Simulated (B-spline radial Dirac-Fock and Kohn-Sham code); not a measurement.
**Compton profile of At¹¹⁺**

System: astatine as At¹¹⁺, [Xe] 4f14 5d6.

The computed values come from an atomic code on a B-spline grid: the impulse approximation on Dirac-Fock densities. pz is in atomic units of momentum; subshell profiles are per electron, for a selection of subshells; open shells are spread over both j values by their weights.

```tsv
pz	J total	J 2s1/2	J 3d3/2	J 5p3/2	J 5d5/2
0	5.793	0.0299	0.0270	0.198	0.168
0.29	5.771	0.0299	0.0270	0.198	0.168
0.41	5.749	0.0299	0.0270	0.197	0.168
0.58	5.702	0.0299	0.0270	0.196	0.168
0.82	5.605	0.0298	0.0270	0.192	0.167
1.2	5.367	0.0297	0.0270	0.177	0.164
1.7	4.896	0.0296	0.0270	0.140	0.149
2.4	4.080	0.0293	0.0270	0.0759	0.104
3.3	3.218	0.0287	0.0270	0.0255	0.0439
4.7	2.505	0.0275	0.0269	0.0136	0.00874
6.7	1.776	0.0253	0.0265	0.00858	0.00624
9.6	1.029	0.0213	0.0246	0.00163	0.00256
14	0.5386	0.0148	0.0185	0.00114	0.000445
19	0.2986	0.00852	0.0108	0.000376	0.000385
27	0.1364	0.00287	0.00353	8.45e-05	0.000175
39	0.05349	0.000821	0.000599	6.52e-05	2.96e-05
55	0.02067	0.000716	7.07e-05	2.14e-05	3.12e-06
79	0.007341	0.000479	5.31e-06	3.51e-06	< 1e-6
```

J(0) = 5.793. The 5p3/2 subshell gives the largest part, 14 %.

Mean momentum ⟨p⟩ by subshell (a.u.): 1s1/2 96.3, 2s1/2 34.3, 2p1/2 44.8, 2p3/2 37.7, 3s1/2 17.2, 3p1/2 20.5, 3p3/2 18.3, 3d3/2 22.1, 3d5/2 21.4, 4s1/2 9.06, 4p1/2 10.2, 4p3/2 9.29, 4d3/2 10.4, 4d5/2 10.1, 4f5/2 10.8, 4f7/2 10.7, 5s1/2 4.32, 5p1/2 4.65, 5p3/2 4.28, 5d3/2 4.38, 5d5/2 4.27.
